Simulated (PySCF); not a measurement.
Relativistic terms along the 18-electron series

Hartree-Fock calculated with PySCF 2.14 for the closed shells 1s1/2, 2s1/2, 2p1/2, 2p3/2, 3s1/2, 3p1/2, 3p3/2, each ion in its own even-tempered s, p basis with a Gaussian nucleus. DC is four-component Dirac-Coulomb; Gaunt and Breit enter at first order (for levels, after relaxing the spinors in their mean field); X2C-1e keeps the bare 1/r₁₂; QED is absent.

Interval 4p3/2 − 4p1/2 (empty levels) in eV:

```json
{"ion": "K+", "bare X2C-1e": "0.006756", "screened X2C-1e": "0.006041", "DC": "0.005835", "DC+Breit": "0.005626", "bare/DC+Breit": "1.201", "screened/DC+Breit": "1.074"}
{"ion": "Co(9+)", "bare X2C-1e": "0.6175", "screened X2C-1e": "0.5713", "DC": "0.5634", "DC+Breit": "0.5493", "bare/DC+Breit": "1.124", "screened/DC+Breit": "1.040"}
{"ion": "Tc(25+)", "bare X2C-1e": "9.196", "screened X2C-1e": "8.755", "DC": "8.704", "DC+Breit": "8.565", "bare/DC+Breit": "1.074", "screened/DC+Breit": "1.022"}
{"ion": "Cs(37+)", "bare X2C-1e": "31.62", "screened X2C-1e": "30.41", "DC": "30.32", "DC+Breit": "29.93", "bare/DC+Breit": "1.056", "screened/DC+Breit": "1.016"}
{"ion": "Pm(43+)", "bare X2C-1e": "52.51", "screened X2C-1e": "50.68", "DC": "50.58", "DC+Breit": "49.98", "bare/DC+Breit": "1.051", "screened/DC+Breit": "1.014"}
{"ion": "Dy(48+)", "bare X2C-1e": "77.13", "screened X2C-1e": "74.61", "DC": "74.51", "DC+Breit": "73.69", "bare/DC+Breit": "1.047", "screened/DC+Breit": "1.012"}
{"ion": "Lu(53+)", "bare X2C-1e": "110.1", "screened X2C-1e": "106.8", "DC": "106.7", "DC+Breit": "105.6", "bare/DC+Breit": "1.043", "screened/DC+Breit": "1.011"}
{"ion": "Pt(60+)", "bare X2C-1e": "174.8", "screened X2C-1e": "169.8", "DC": "169.9", "DC+Breit": "168.2", "bare/DC+Breit": "1.039", "screened/DC+Breit": "1.009"}
{"ion": "Ra(70+)", "bare X2C-1e": "319.8", "screened X2C-1e": "311.3", "DC": "311.9", "DC+Breit": "309.1", "bare/DC+Breit": "1.035", "screened/DC+Breit": "1.007"}
```

Problem. Estimate the missing row, Kr(18+).

Solution. The calculation gives bare X2C-1e 3.571; screened X2C-1e 3.369; DC 3.341; DC+Breit 3.278; bare/DC+Breit 1.089; screened/DC+Breit 1.028.

The bare one-electron operator overshoots most at low Z (ratio 1.20 for K+, 1.03 for Ra(70+)), because the two-electron spin-orbit terms, set mainly by the inner electrons, fall against the nuclear term as σ/Z; here (ratio − 1) × Z is 3.8 for the first ion and 3.1 for the last. From Z = 27 to 88 the DC+Breit interval grows as Z to the power 5.36.

Cost: 10 timed runs behind this took 1.8 to 3.8 min of wall time each (median 2.7 min), on one thread of various AMD EPYC, Arm Neoverse and Intel Xeon processors. The hosts were shared with other jobs.
